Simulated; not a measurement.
Program: an electronic-structure code.

Input file:

```yaml
crystal:
  periodic: [false, false, false]
  atoms:
    - { symbol: Si, position_ang: [-1.3552, -0.0773, -0.3123] }
    - { symbol: "N", position_ang: [-0.2743, 1.7119, 0.0474] }
    - { symbol: H, position_ang: [-0.8068, -0.8836, -1.3994] }
    - { symbol: H, position_ang: [-1.9741, -0.4972, 0.9322] }
    - { symbol: H, position_ang: [-2.4437, 0.6573, -1.0132] }
    - { symbol: H, position_ang: [0.4952, 0.7609, 0.5942] }
    - { symbol: O, position_ang: [0.3884, -0.5063, 0.7192] }
    - { symbol: C, position_ang: [1.444, -1.2688, 0.2279] }
    - { symbol: H, position_ang: [-0.7216, 2.36, 0.675] }
    - { symbol: H, position_ang: [0.0544, 2.1957, -0.7731] }
    - { symbol: H, position_ang: [2.3146, -1.1561, 0.8815] }
    - { symbol: H, position_ang: [1.1533, -2.324, 0.2106] }
    - { symbol: H, position_ang: [1.7256, -0.9725, -0.7898] }
magnetization:
  spin_polarized: true
basis:
  gaussian: { orbitals: STO-3G }
hamiltonian:
  xc: r2scan
  dispersion: d4
md:
  timestep: 0.5
  n_steps: 25
  ensemble: nve
  temperature: 600.0
  initial_velocities: maxwell_boltzmann
  seed: 933312
  masses: [{ species: Si, mass: 0.0 }]
```

Command:

```bash
$ dft run input.yaml --threads 1 --pin off --max-ram 2048MiB --backend cpu --events-out ev --progress --plain --runs-dir out
```

What happens when this is run?

The program refused the input.

```
Error: invalid value for `md.masses[].mass`: must be finite and > 0; got 0 u
```

The r2SCAN-D4/STO-3G dynamics run behind this (13 atoms in its input) lasted 0.02 s of wall time on one thread of Arm Neoverse V2. The host was shared, so the time is rough. The program was a development build.
